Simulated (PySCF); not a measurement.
PySCF input file for Ti(OH)3(SH) (H4O3STi), SMILES [SH][Ti]([OH])([OH])[OH], multiplicity 1, ωB97X/def2-TZVP. The structure is a stationary point at B3LYP-D3(BJ)/def2-SVP. The spin state was assumed, not searched. The structure was generated by enumeration; whether it is a known compound was not checked. The values are those of a single conformer.

```python
import numpy as np
from pyscf import gto, scf, dft, lo
from pyscf.data import radii
from pyscf.prop.polarizability import rks as pol

mol = gto.M(
    atom='''
    Ti    0.34248665    0.14324268    0.04783422
    O     1.27343704   -0.21033827   -1.43340736
    H     0.97882452   -0.35692421   -2.34070367
    O     1.15086963   -0.66307719    1.42523828
    H     1.14148469   -0.40862313    2.35696776
    O     0.11777497    1.88612477    0.31042050
    H     0.31364464    2.69211912   -0.18181920
    S    -1.80857326   -0.70051942   -0.20475228
    H    -1.36814100   -1.97127446   -0.02877267
    ''',
    basis='def2-TZVP',
    charge=0,
    spin=0,
    max_memory=1600,
    verbose=4,
)
mf = dft.RKS(mol, xc='wb97x').density_fit(auxbasis='def2-universal-jkfit')
mf.grids.level = 3
mf.conv_tol = 1e-10
mf.max_cycle = 100
mf.kernel()
mf.analyze()

# [left out here: the lines that compute and print the populations, bond orders and multipoles]
```

Output:

```
PySCF version 2.14.0

[INPUT] verbose = 4
[INPUT] num. atoms = 9
[INPUT] num. electrons = 66
[INPUT] charge = 0
[INPUT] spin (= nelec alpha-beta = 2S) = 0
[INPUT] symmetry False subgroup None
[INPUT] Mole.unit = angstrom
[INPUT] Symbol           X                Y                Z      unit          X                Y                Z       unit  Magmom
[INPUT]  1 Ti     0.342486650000   0.143242680000   0.047834220000 AA    0.647205969820   0.270689434549   0.090393575182 Bohr   0.0
[INPUT]  2 O      1.273437040000  -0.210338270000  -1.433407360000 AA    2.406447242477  -0.397481723815  -2.708747335336 Bohr   0.0
[INPUT]  3 H      0.978824520000  -0.356924210000  -2.340703670000 AA    1.849710266809  -0.674489004127  -4.423288875064 Bohr   0.0
[INPUT]  4 O      1.150869630000  -0.663077190000   1.425238280000 AA    2.174828405780  -1.253034288546   2.693310011446 Bohr   0.0
[INPUT]  5 H      1.141484690000  -0.408623130000   2.356967760000 AA    2.157093439484  -0.772185803863   4.454023550830 Bohr   0.0
[INPUT]  6 O      0.117774970000   1.886124770000   0.310420500000 AA    0.222562437629   3.564259252058   0.586609728451 Bohr   0.0
[INPUT]  7 H      0.313644640000   2.692119120000  -0.181819200000 AA    0.592702470038   5.087367831505  -0.343588492188 Bohr   0.0
[INPUT]  8 S     -1.808573260000  -0.700519420000  -0.204752280000 AA   -3.417708137612  -1.323789848739  -0.386925732580 Bohr   0.0
[INPUT]  9 H     -1.368141000000  -1.971274460000  -0.028772670000 AA   -2.585411789789  -3.725168845750  -0.054372466172 Bohr   0.0

nuclear repulsion = 387.932987276185
number of shells = 77
number of NR pGTOs = 325
number of NR cGTOs = 199
basis = def2-TZVP
ecp = {}


[settings echo left out]
init E= -1475.70408438194
  HOMO = -0.355395656606401  LUMO = -0.0694441959285333  gap/eV = 7.78114
cycle= 1 E= -1475.51294005583  delta_E= 0.191  |g|= 1.56  |ddm|= 2.58
  HOMO = -0.284800187794005  LUMO = -0.173296406343726  gap/eV = 3.03417
cycle= 2 E= -1471.97095131724  delta_E= 3.54  |g|= 5.56  |ddm|= 2.27
  HOMO = -0.311577617489324  LUMO = 0.0493481045297435  gap/eV = 9.82129
cycle= 3 E= -1475.92938607539  delta_E= -3.96  |g|= 0.622  |ddm|=  1.6
  HOMO = -0.349245032843704  LUMO = -0.0383416875366441  gap/eV = 8.46011
cycle= 4 E= -1475.98272108629  delta_E= -0.0533  |g|= 0.209  |ddm|= 0.351
  HOMO = -0.357717292029238  LUMO = 0.0108805267000916  gap/eV = 10.03006
cycle= 5 E= -1475.99089048324  delta_E= -0.00817  |g|= 0.0364  |ddm|= 0.126
  HOMO = -0.350479538784337  LUMO = 0.0129468567667498  gap/eV = 9.88934
cycle= 6 E= -1475.99117991299  delta_E= -0.000289  |g|= 0.0138  |ddm|= 0.0323
  HOMO = -0.35171610697986  LUMO = 0.0134658029336197  gap/eV = 9.93711
cycle= 7 E= -1475.99123397479  delta_E= -5.41e-05  |g|= 0.00538  |ddm|= 0.0156
  HOMO = -0.352182489544728  LUMO = 0.013762103265145  gap/eV = 9.95786
cycle= 8 E= -1475.99124127762  delta_E= -7.3e-06  |g|= 0.00218  |ddm|= 0.00451
  HOMO = -0.352296630888692  LUMO = 0.0138007570106795  gap/eV = 9.96202
cycle= 9 E= -1475.99124324543  delta_E= -1.97e-06  |g|= 0.000484  |ddm|= 0.00261
  HOMO = -0.352302958037327  LUMO = 0.0138374809238473  gap/eV = 9.96319
cycle= 10 E= -1475.991243507  delta_E= -2.62e-07  |g|= 0.000174  |ddm|= 0.00107
  HOMO = -0.352300828911684  LUMO = 0.0138658595218107  gap/eV = 9.96390
cycle= 11 E= -1475.9912435477  delta_E= -4.07e-08  |g|= 8.94e-05  |ddm|= 0.000414
  HOMO = -0.352314630007842  LUMO = 0.0138633321971791  gap/eV = 9.96421
cycle= 12 E= -1475.99124355486  delta_E= -7.16e-09  |g|= 3.2e-05  |ddm|= 0.000179
  HOMO = -0.352312261223387  LUMO = 0.0138626528950366  gap/eV = 9.96413
cycle= 13 E= -1475.99124355612  delta_E= -1.25e-09  |g|= 1.55e-05  |ddm|= 8.96e-05
  HOMO = -0.352311534501061  LUMO = 0.0138640650637985  gap/eV = 9.96415
cycle= 14 E= -1475.99124355622  delta_E= -1.07e-10  |g|= 7.3e-06  |ddm|= 1.87e-05
  HOMO = -0.352311899535864  LUMO = 0.0138641259551887  gap/eV = 9.96416
cycle= 15 E= -1475.99124355626  delta_E= -4e-11  |g|= 4.87e-06  |ddm|= 1.13e-05
  HOMO = -0.352311617803309  LUMO = 0.0138633015222587  gap/eV = 9.96413
Extra cycle  E= -1475.99124355627  delta_E= -3.64e-12  |g|= 7.17e-06  |ddm|= 6.63e-06
converged SCF energy = -1475.99124355627
**** SCF Summaries ****
Total Energy =                       -1475.991243556266909
Nuclear Repulsion Energy =             387.932987276185486
One-electron Energy =                -2801.030409139782023
Two-electron Energy =                  937.106178307329628
Two-electron Coulomb Energy =         1032.106794539135763
DFT Exchange-Correlation Energy =      -95.000616231806177
HOMO-LUMO gap [eV] =                     9.964127080610375
**** MO energy ****
MO #1   energy= -178.859018549213  occ= 2
MO #2   energy= -88.813475861779   occ= 2
MO #3   energy= -20.0506525955939  occ= 2
MO #4   energy= -19.2138391846371  occ= 2
MO #5   energy= -19.2054036386883  occ= 2
MO #6   energy= -19.2035752228973  occ= 2
MO #7   energy= -16.7623951091397  occ= 2
MO #8   energy= -16.7616011217124  occ= 2
[...]
pop of  0 Ti 4pz          0.01022
pop of  0 Ti 5px          0.00254
pop of  0 Ti 5py          0.00144
pop of  0 Ti 5pz          0.00141
pop of  0 Ti 3dxy         0.39300
pop of  0 Ti 3dyz         0.38503
pop of  0 Ti 3dz^2        0.49359
pop of  0 Ti 3dxz         0.42423
pop of  0 Ti 3dx2-y2      0.45465
pop of  0 Ti 4dxy         0.00192
pop of  0 Ti 4dyz         0.00333
pop of  0 Ti 4dz^2        0.00152
pop of  0 Ti 4dxz         0.00453
pop of  0 Ti 4dx2-y2      0.00254
pop of  0 Ti 5dxy         0.00055
pop of  0 Ti 5dyz         0.00045
pop of  0 Ti 5dz^2        0.00058
pop of  0 Ti 5dxz         0.00050
pop of  0 Ti 5dx2-y2      0.00069
pop of  0 Ti 6dxy         0.00051
pop of  0 Ti 6dyz         0.00026
pop of  0 Ti 6dz^2        0.00021
pop of  0 Ti 6dxz         0.00048
pop of  0 Ti 6dx2-y2      0.00041
pop of  0 Ti 4f-3         0.00093
pop of  0 Ti 4f-2         0.00103
pop of  0 Ti 4f-1         0.00132
pop of  0 Ti 4f+0         0.00139
pop of  0 Ti 4f+1         0.00110
pop of  0 Ti 4f+2         0.00143
pop of  0 Ti 4f+3         0.00099
pop of  1 O 1s            1.99996
pop of  1 O 2s            1.67660
pop of  1 O 3s            0.00349
pop of  1 O 4s            0.00060
pop of  1 O 5s            0.00002
pop of  1 O 2px           1.76206
pop of  1 O 2py           1.79752
pop of  1 O 2pz           1.45261
pop of  1 O 3px           0.00489
pop of  1 O 3py           0.00605
pop of  1 O 3pz           0.00309
pop of  1 O 4px           0.00032
pop of  1 O 4py           0.00017
pop of  1 O 4pz           0.00049
pop of  1 O 3dxy          0.00120
pop of  1 O 3dyz          0.00021
pop of  1 O 3dz^2         0.00230
pop of  1 O 3dxz          0.00221
pop of  1 O 3dx2-y2       0.00120
pop of  1 O 4dxy          0.00011
pop of  1 O 4dyz          0.00003
pop of  1 O 4dz^2         0.00011
pop of  1 O 4dxz          0.00014
pop of  1 O 4dx2-y2       0.00011
pop of  1 O 4f-3          0.00001
pop of  1 O 4f-2          0.00003
pop of  1 O 4f-1          0.00020
pop of  1 O 4f+0          0.00042
pop of  1 O 4f+1          0.00029
pop of  1 O 4f+2          0.00002
pop of  1 O 4f+3          0.00001
pop of  2 H 1s            0.62216
pop of  2 H 2s            0.00859
pop of  2 H 3s            0.00657
pop of  2 H 2px           0.00138
pop of  2 H 2py           0.00138
pop of  2 H 2pz           0.00065
pop of  3 O 1s            1.99996
pop of  3 O 2s            1.68196
pop of  3 O 3s            0.00354
pop of  3 O 4s            0.00059
pop of  3 O 5s            0.00002
pop of  3 O 2px           1.78673
pop of  3 O 2py           1.77405
pop of  3 O 2pz           1.44410
pop of  3 O 3px           0.00567
pop of  3 O 3py           0.00511
pop of  3 O 3pz           0.00302
pop of  3 O 4px           0.00022
pop of  3 O 4py           0.00024
pop of  3 O 4pz           0.00048
pop of  3 O 3dxy          0.00125
pop of  3 O 3dyz          0.00176
pop of  3 O 3dz^2         0.00271
pop of  3 O 3dxz          0.00044
pop of  3 O 3dx2-y2       0.00129
pop of  3 O 4dxy          0.00011
pop of  3 O 4dyz          0.00011
pop of  3 O 4dz^2         0.00012
pop of  3 O 4dxz          0.00005
pop of  3 O 4dx2-y2       0.00012
pop of  3 O 4f-3          0.00001
pop of  3 O 4f-2          0.00002
pop of  3 O 4f-1          0.00026
pop of  3 O 4f+0          0.00050
pop of  3 O 4f+1          0.00013
pop of  3 O 4f+2          0.00002
pop of  3 O 4f+3          0.00001
pop of  4 H 1s            0.62489
pop of  4 H 2s            0.00839
pop of  4 H 3s            0.00647
pop of  4 H 2px           0.00144
pop of  4 H 2py           0.00142
pop of  4 H 2pz           0.00064
pop of  5 O 1s            1.99996
pop of  5 O 2s            1.67218
pop of  5 O 3s            0.00349
pop of  5 O 4s            0.00058
pop of  5 O 5s            0.00002
pop of  5 O 2px           1.77295
pop of  5 O 2py           1.48823
pop of  5 O 2pz           1.74962
pop of  5 O 3px           0.00479
pop of  5 O 3py           0.00320
pop of  5 O 3pz           0.00528
pop of  5 O 4px           0.00018
pop of  5 O 4py           0.00048
pop of  5 O 4pz           0.00031
pop of  5 O 3dxy          0.00059
pop of  5 O 3dyz          0.00256
pop of  5 O 3dz^2         0.00096
pop of  5 O 3dxz          0.00107
pop of  5 O 3dx2-y2       0.00127
pop of  5 O 4dxy          0.00006
pop of  5 O 4dyz          0.00014
pop of  5 O 4dz^2         0.00007
pop of  5 O 4dxz          0.00008
pop of  5 O 4dx2-y2       0.00008
pop of  5 O 4f-3          0.00020
pop of  5 O 4f-2          0.00007
pop of  5 O 4f-1          0.00009
pop of  5 O 4f+0          0.00014
pop of  5 O 4f+1          0.00001
pop of  5 O 4f+2          0.00034
pop of  5 O 4f+3          0.00020
pop of  6 H 1s            0.61879
pop of  6 H 2s            0.00864
pop of  6 H 3s            0.00670
pop of  6 H 2px           0.00132
pop of  6 H 2py           0.00071
pop of  6 H 2pz           0.00127
pop of  7 S 1s            1.99999
pop of  7 S 2s            1.99972
pop of  7 S 3s            1.75956
pop of  7 S 4s            0.00377
pop of  7 S 5s            0.00018
pop of  7 S 2px           1.99990
pop of  7 S 2py           1.99986
pop of  7 S 2pz           1.99991
pop of  7 S 3px           1.64350
pop of  7 S 3py           1.20020
pop of  7 S 3pz           1.84339
pop of  7 S 4px           0.00107
pop of  7 S 4py           0.00687
pop of  7 S 4pz           0.00263
pop of  7 S 5px           0.00045
pop of  7 S 5py           0.00024
pop of  7 S 5pz           0.00018
pop of  7 S 6px           0.00009
pop of  7 S 6py           0.00019
pop of  7 S 6pz           0.00027
pop of  7 S 3dxy          0.00835
pop of  7 S 3dyz          0.00067
pop of  7 S 3dz^2         0.00581
pop of  7 S 3dxz          0.00558
pop of  7 S 3dx2-y2       0.01017
pop of  7 S 4dxy          0.00016
pop of  7 S 4dyz          0.00007
pop of  7 S 4dz^2         0.00023
pop of  7 S 4dxz          0.00046
pop of  7 S 4dx2-y2       0.00076
pop of  7 S 4f-3          0.00013
pop of  7 S 4f-2          0.00003
pop of  7 S 4f-1          0.00024
pop of  7 S 4f+0          0.00039
pop of  7 S 4f+1          0.00032
pop of  7 S 4f+2          0.00002
pop of  7 S 4f+3          0.00008
pop of  8 H 1s            0.88237
pop of  8 H 2s            0.00725
pop of  8 H 3s            0.00104
pop of  8 H 2px           0.00107
pop of  8 H 2py           0.00379
pop of  8 H 2pz           0.00092
 [note: PySCF takes these on meta-Lowdin orbitals]
 ** Mulliken atomic charges  **
charge of    0Ti =      1.45355
charge of    1O =     -0.71646
charge of    2H =      0.35926
charge of    3O =     -0.71457
charge of    4H =      0.35675
charge of    5O =     -0.70921
charge of    6H =      0.36256
charge of    7S =     -0.49544
charge of    8H =      0.10356
Dipole moment(X, Y, Z, Debye):  1.14713,  1.46311, -0.53976
Mulliken charges [ 1.3374 -0.6923  0.3504 -0.6902  0.3437 -0.6936  0.3522 -0.472   0.1644] spin [0. 0. 0. 0. 0. 0. 0. 0. 0.]
lowdin charges [ 0.1237 -0.2526  0.1773 -0.2513  0.177  -0.2415  0.1794  0.03    0.058 ] spin [0. 0. 0. 0. 0. 0. 0. 0. 0.]
meta_lowdin charges [ 1.4535 -0.7165  0.3593 -0.7146  0.3568 -0.7092  0.3626 -0.4954  0.1036] spin [0. 0. 0. 0. 0. 0. 0. 0. 0.]
IAO charges [ 1.5019 -0.7434  0.3764 -0.7415  0.3739 -0.7352  0.38   -0.5079  0.0958] spin [0. 0. 0. 0. 0. 0. 0. 0. 0.]
bond order Ti1-O2: Mayer 1.063, Wiberg (Lowdin) 1.592
bond order O2-H3: Mayer 0.867, Wiberg (Lowdin) 1.046
bond order Ti1-O4: Mayer 1.065, Wiberg (Lowdin) 1.585
bond order O4-H5: Mayer 0.871, Wiberg (Lowdin) 1.047
bond order Ti1-O6: Mayer 1.081, Wiberg (Lowdin) 1.630
bond order O6-H7: Mayer 0.866, Wiberg (Lowdin) 1.046
bond order Ti1-S8: Mayer 1.084, Wiberg (Lowdin) 1.583
bond order S8-H9: Mayer 0.945, Wiberg (Lowdin) 1.012
dipole / D [ 1.1471  1.4631 -0.5398] traceless quadrupole (Buckingham) / D A [[-15.1065   3.4503   1.1981]
 [  3.4503   5.6539  -2.1025]
 [  1.1981  -2.1025   9.4527]]
ESP charges [ 0.9504 -0.6169  0.3798 -0.6603  0.4222 -0.6435  0.4301 -0.4436  0.1818]
Isotropic polarizability 65.3281826611
Polarizability anisotropy 9.82324124121
 [note: both in bohr^3. PySCF takes this anisotropy from the diagonal elements alone, so it depends on the axes; the off-diagonal elements (xy 6.89, xz 2.51, yz 0.03) make the true, rotation-invariant anisotropy larger]
```

The calculation finished and met its thresholds.
